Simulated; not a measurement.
Hg, configuration [Hg]. Calculated with a radial shooting solver on a logarithmic mesh with Libxc functionals: non-relativistic Kohn-Sham, LDA (Slater exchange, Perdew-Wang correlation), spin-polarised, spherical densities, point nucleus; relativity is left out, which matters for an element this heavy.

Unscreened Slater integrals over Kohn-Sham orbitals (cm^-1). They are taken over the spin-up orbitals.

integral    value
F0(6s,6s)   64565
F0(6s,5d)   79644
G2(6s,5d)   12534
F0(6s,5p)   82241
G1(6s,5p)  4187.2
F0(6s,5s)   82750
G0(6s,5s)  2694.0
F0(5d,5d)  136500
F2(5d,5d)   69862
F4(5d,5d)   46061
F0(5d,5p)  154600
F2(5d,5p)   77327
G1(5d,5p)   95351
G3(5d,5p)   58885
F0(5d,5s)  158730
G2(5d,5s)   69416
F0(5p,5p)  182260
F2(5p,5p)   98104
F0(5p,5s)  189290
G1(5p,5s)  130790
F0(5s,5s)  197340

Cost: the calculation behind this needed 0.43 s of wall time on one thread (processor not recorded).
